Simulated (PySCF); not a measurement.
[La(C4H4)]+ at several levels of theory

Computed with PySCF 2.14.0 (density fitting, no spin-orbit coupling) at the geometry relaxed with B3LYP:

```xyz
9
[La(C4H4)]+ (singlet)
La    0.0000    0.0000   -0.6010
C     1.0274    0.0000    1.7386
C     0.0000    1.0274    1.7386
C    -1.0274    0.0000    1.7386
C     0.0000   -1.0274    1.7386
H     2.1088    0.0000    1.8906
H     0.0000    2.1088    1.8906
H    -2.1088    0.0000    1.8906
H     0.0000   -2.1088    1.8906
```

```json
{"level": "B3LYP", "basis": "La lcecp-1-SVP with ECP46, C def2-SVP, H def2-SVP", "state": "singlet", "HOMO (eV)": "-9.52", "gap (eV)": "2.99", "charge on La1 (e)": "1.08", "population of f-type functions on La1 (polarisation alone where 4f lies in the core)": "0.03", "dipole about the centre of mass (D)": "5.75", "largest force component (eV/Å)": "0.00"}
{"level": "B3LYP", "basis": "La lcecp-1-TZVP with ECP46, C def2-TZVP, H def2-TZVP", "state": "singlet", "HOMO (eV)": "-9.47", "gap (eV)": "2.95", "charge on La1 (e)": "1.34", "population of f-type functions on La1 (polarisation alone where 4f lies in the core)": "0.04", "dipole about the centre of mass (D)": "5.81", "largest force component (eV/Å)": "0.40"}
{"level": "B3LYP", "basis": "La x2c-SVPall, C x2c-SVPall, H x2c-SVPall", "state": "singlet", "HOMO (eV)": "-9.51", "gap (eV)": "2.98", "charge on La1 (e)": "0.99", "population of f-type functions on La1 (polarisation alone where 4f lies in the core)": "0.09", "dipole about the centre of mass (D)": "5.80", "largest force component (eV/Å)": "0.44"}
```

In the lcecp rows the 4f levels are missing from HOMO and gap, and the state counts the valence alone.

Charges are Mulliken's, which hang on the basis. The relaxation used the grid (50, 194), these runs (75, 302) or, all-electron (x2c bases, spin-free X2C Hamiltonian), (99, 590).

Order these levels, in the first row's basis, by the HOMO–LUMO gap they give here, smallest first.
A. PBE
B. CAM-B3LYP
C. BP86
D. wB97X

A (1.72 eV), C (1.79 eV), B (5.24 eV), D (7.39 eV).

And their other results?


```csv
level,state,HOMO (eV),gap (eV),charge on La1 (e),population of f-type functions on La1 (polarisation alone where 4f lies in the core),dipole about the centre of mass (D),largest force component (eV/Å)
CAM-B3LYP,singlet,-10.77,5.24,1.12,0.03,6.30,0.47
wB97X,singlet,-11.68,7.39,1.19,0.04,6.72,0.92
BP86,singlet,-8.99,1.79,1.06,0.03,5.43,0.31
PBE,singlet,-8.91,1.72,1.05,0.03,5.43,0.37
```

In the first row's basis the gap widens with exact exchange: 1.7 to 1.8 eV for PBE, BP86 (none); 3.0 eV for B3LYP (a fixed share); 5.2 to 7.4 eV for CAM-B3LYP, wB97X (rising or full at long range).

Time and hardware: 7 timed runs behind this (inputs of 9 atoms) took 8.7 to 40 s of wall time each (median 11 s), on 2 threads of Intel Xeon 6975P-C (Granite Rapids). The hosts were shared with other jobs, which can slow a run.
